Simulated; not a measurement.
Input (r2SCANh/def2-TZVPD):

Input:
```yaml
crystal:
  periodic: [false, false, false]
  atoms:
    - {symbol: Ag, position_ang: [-0.00000000, -0.00000000, -0.32361266]}
    - {symbol: F, position_ang: [0.00000000, 0.00000000, 1.68997722]}
basis:
  gaussian:
    orbitals: def2-TZVPD
hamiltonian:
  xc: {name: r2SCANh}
magnetization: {spin_polarized: true, initial_magnetization: 2}
output: {forces: true}
```

Output:

```
Functional definition: r2SCANh
integrals: 0.02 GiB planned
550 factors; their error is unknown
mean field: 0.28 GiB planned
mean field evaluation 1: about -6712.1424 eV, gradient 2.6e1 eV
mean field evaluation 2: about -6674.3358 eV, gradient 9.9e1 eV
mean field evaluation 4: about -6714.3134 eV, gradient 1.0e1 eV
mean field evaluation 8: about -6714.5796 eV, gradient 7.5e-2 eV
mean field evaluation 16: about -6714.5925 eV, gradient 7.9e-5 eV
mean field -6714.59250993 eV, -246.7567234256 hartree, gradient 2.2e-5 eV, S^2 2.006378; 1 other end points of the search recorded, 0 dependent functions left out
the calculation of the forces begins
reference -6714.59253159 eV, -246.7567242215 hartree; 15, 13 occupied and 65, 67 virtual orbitals, 550 factors
Total energy: -6714.59253159 eV, -246.7567242215 hartree
Atom 0 at    -0.000000    -0.000000    -0.323613 Å, force     0.000000    -0.000000     0.393795 eV/Å
Atom 1 at     0.000000     0.000000     1.689977 Å, force    -0.000000     0.000000    -0.393795 eV/Å
Dipole moment:     0.000000     0.000000    -0.309348 e Å
```

The spin state was set to a triplet, an excited state of AgF, whose ground state is a closed-shell singlet. This is a single point at a B3LYP-D3(BJ)/def2-TZVP geometry; other spins were not relaxed.
